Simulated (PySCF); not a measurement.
Vertical excitation energies

HfCpI3, C₅H₅HfI₃ (singlet state).
SMILES: `[I][Hf+]1234([I])([I])<-[cH]5[cH]->1[cH]->2[cH-]->3[cH]->45`

Method used: PySCF 2.14.0, density-fitted response routines, TDDFT PBE0/def2-SVPD, vertical, gas phase, core orbitals frozen in the response, def2 core potentials past Kr. Isolated species at its PBE0-D3(BJ)/def2-SVP geometry, gas phase. Spin–orbit coupling is left out.

Question: List the vertical singlet excitations with oscillator strengths and describe the spectrum.

Answer: 

```tsv
state	E (eV)	E (hartree)	f	main configurations (H = HOMO, L = LUMO)
S1	3.74	0.1374	0.0002	H→L/L+1 (≥60%), H-1→L/L+1 (≥20%)
S2	3.82	0.1403	0.0050	H→L/L+1 (≥57%), H-1→L/L+1 (≥21%)
S3	3.83	0.1407	0.0045	H→L/L+1 (≥57%), H-1→L/L+1 (≥26%)
S4	3.85	0.1415	0.0035	H-1→L/L+1 (≥89%)
S5	4.03	0.1480	0.018	H-2→L/L+1 (≥67%), H→L+2 (24%)
S6	4.04	0.1484	0.021	H-2→L/L+1 (≥70%), H-1→L+2 (21%)
S7	4.25	0.1563	0.0001	H-2→L+2 (97%)
S8	4.36	0.1602	0.079	H→L+2 (66%)
S9	4.38	0.1608	0.077	H-1→L+2 (67%)
```

Triplets, Tamm–Dancoff:

```tsv
state	E (eV)	λ (nm)	main configurations (H = HOMO, L = LUMO)
T1	3.56	348.0	H→L/L+1 (≥81%)
T2	3.57	346.9	H-1→L/L+1 (≥47%), H-2→L/L+1 (≥19%), H→L/L+1 (≥13%)
T3	3.59	345.4	H-1→L/L+1 (≥42%), H-2→L/L+1 (≥22%), H→L/L+1 (≥11%)
```

The lowest singlet lies at 3.74 eV (332 nm, ultraviolet) and is dark (f under 0.0005); its leading configuration is HOMO→LUMO/LUMO+1 (≥60%). The most intense listed level is S8 at 4.36 eV (284 nm, f = 0.079), 0.62 eV above S1. For S1 the Löwdin share of hafnium is at most 6% in HOMO and 54% in LUMO (ligand-to-metal charge transfer by this measure). Weighted by f, the mean energy of these states is 4.27 eV. Orbital energies (eV): HOMO-3 -8.20, HOMO-2 -7.36, HOMO-1 -7.30, HOMO -7.27, LUMO -2.33, LUMO+1 -2.33, LUMO+2 -1.90. The vertical ionisation energy (ΔSCF) is 8.87 eV, 4.49 eV above S9. Orbitals of the list HOMO-3 to LUMO+2 that lie within 0.01 eV of each other are written together with a slash and their weights summed (≥ marks a lower bound); for degenerate orbitals outside that list single weights are arbitrary. Only the lowest 10 singlets were computed, as vertical energies without vibronic structure. The highest level found (4.65 eV, f 0.0052 so far) is left out, since the window may have cut off a degenerate partner.

The TDDFT PBE0/def2-SVPD run behind this (14 atoms in its input) took 15 min on one thread of Arm Neoverse V1, with a peak memory of 1.6 GiB. The host was shared, so the time is rough.
